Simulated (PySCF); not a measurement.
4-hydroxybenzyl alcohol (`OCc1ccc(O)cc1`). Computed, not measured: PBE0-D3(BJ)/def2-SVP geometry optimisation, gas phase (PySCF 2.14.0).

```
atom  x, y, z in Å
O1     2.9122    0.5807   -0.0832
C2     2.1272   -0.5601   -0.2961
C3     0.6906   -0.2670    0.0402
C4     0.2221    1.0445    0.1084
C5    -1.1168    1.3135    0.3856
C6    -2.0163    0.2656    0.5957
O7    -3.3249    0.4663    0.8669
C8    -1.5556   -1.0539    0.5319
C9    -0.2172   -1.3085    0.2612
H10    3.7926    0.4102   -0.4281
H11    2.4699   -1.4174    0.3185
H12    2.1834   -0.8927   -1.3540
H13    0.9273    1.8620   -0.0484
H14   -1.4667    2.3495    0.4417
H15   -3.4994    1.4129    0.8869
H16   -2.2643   -1.8656    0.7064
H17    0.1288   -2.3460    0.2247
```

Task: Give the dihedral angles C2–C3–C4–C5, O1–C2–C3–C9, C4–C5–C6–C8, C4–C3–C9–H17, H16–C8–C9–H17, C6–C8–C9–H17.

Result: C2–C3–C4–C5 178° (antiperiplanar); O1–C2–C3–C9 -163° (antiperiplanar); C4–C5–C6–C8 0° (synperiplanar); C4–C3–C9–H17 -179° (antiperiplanar); H16–C8–C9–H17 0° (synperiplanar); C6–C8–C9–H17 179° (antiperiplanar). Dihedral signs follow IUPAC: positive where, seen along the central bond, the front bond turns clockwise onto the rear one.

Task: What is the repulsion energy of the bare nuclei, Σ ZA·ZB/RAB?

Result: 420.24 Eh over 136 pairs, with full nuclear charges and distances in bohr; the largest single term is 18.80 Eh (C6 with O7).

Task: How far are the heavy atoms from their best plane (unweighted least squares)?

Result: 0.092 Å rms; O1 0.20, C2 0.13, C3 0.06, C4 0.09, C5 0.05, C6 0.01, O7 0.05, C8 0.05, C9 0.02 Å (magnitudes).

Task: How far apart are these pairs, which share no bond: O1···H11, C3···H16, O7···C9, H12···H13, H13···H14?

Result: O1···H11 2.086 Å (2 bonds apart); C3···H16 3.425 Å (3 bonds apart); O7···C9 3.630 Å (3 bonds apart); H12···H13 3.297 Å (4 bonds apart); H13···H14 2.492 Å (3 bonds apart).

Task: Write the matrix of distances between heavy atoms (Å, lower triangle).

Result: 
```
O1    0.000
C2    1.401  0.000
C3    2.381  1.504  0.000
C4    2.737  2.523  1.394  0.000
C5    4.122  3.808  2.426  1.394  0.000
C6    4.985  4.318  2.814  2.420  1.397  0.000
O7    6.310  5.668  4.165  3.673  2.414  1.351  0.000
C8    4.797  3.807  2.430  2.783  2.412  1.399  2.357  0.000
C9    3.672  2.523  1.399  2.399  2.775  2.414  3.630  1.389  0.000
```

Whether it is a minimum is left open (no frequencies). One conformer, not necessarily the lowest.

Timing: the PBE0-D3(BJ)/def2-SVP geometry optimisation behind this (17 atoms in its input) took 68 s of wall time on one thread of Intel Xeon Platinum 8488C, with a peak memory of 0.78 GiB. The host was shared, so the time is rough.
